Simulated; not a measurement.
Species: Cs3+. Configuration: [Kr] 4d10 5s2 5p4 (the NIST ground configuration).

Method: scalar-relativistic Kohn-Sham, PBE, spin-polarised, spherical densities, point nucleus; open shells are filled with parallel spins first (spin-orbit coupling, left out, can overturn this in heavy ions); computed with a radial shooting solver on a logarithmic mesh with Libxc functionals.

Energy parts (eV):
| part | energy |
|---|---|
| total | -211832.46 |
| kinetic | 223201.47 |
| electron-nucleus | -511104.52 |
| Hartree | 81270.94 |
| exchange-correlation | -5200.35 |

Orbitals (lengths in bohr, moments of r in powers of bohr; r(max) is where P^2 peaks; r(90%) holds 90 % of the orbital's charge):
orbital	occ.	eigenvalue (eV)	r(90%)	<r>	r(max)
1s up	1	-35830.57	0.0470	0.02611	0.01678
1s down	1	-35830.46	0.0470	0.02611	0.01678
2s up	1	-5645.758	0.173	0.1121	0.09488
2s down	1	-5645.706	0.173	0.1121	0.09488
2p up	3	-5067.486	0.160	0.09821	0.07619
2p down	3	-5067.397	0.160	0.09821	0.07619
3s up	1	-1197.484	0.439	0.2990	0.2725
3s down	1	-1197.393	0.439	0.2990	0.2725
3p up	3	-1011.412	0.445	0.2970	0.2666
3p down	3	-1011.309	0.445	0.2970	0.2666
3d up	5	-738.3759	0.429	0.2735	0.2204
3d down	5	-738.2762	0.429	0.2735	0.2204
4s up	1	-250.0831	0.999	0.6944	0.6424
4s down	1	-249.8727	0.999	0.6943	0.6425
4p up	3	-190.5670	1.08	0.7389	0.6727
4p down	3	-190.3500	1.08	0.7386	0.6729
4d up	5	-103.9310	1.26	0.8349	0.7201
4d down	5	-103.6219	1.26	0.8324	0.7202
5s up	1	-54.7824	2.39	1.673	1.522
5s down	1	-53.0251	2.39	1.669	1.512
5p up	3	-40.3411	2.75	1.912	1.716
5p down	1	-38.5209	2.78	1.921	1.711

The highest occupied level is 5p down at -38.521 eV. Spin moment in Bohr magnetons: 2. For comparison, the ionisation energy in NIST's Atomic Spectra Database is 43 eV (theoretical). In exact Kohn-Sham theory the highest level is minus the ionisation energy, but local and semilocal functionals leave it too shallow, through self-interaction and a potential that decays too fast; potentials with the right tail come closer.

Timing: the calculation behind this took 0.2 s of wall time on one thread (processor not recorded).
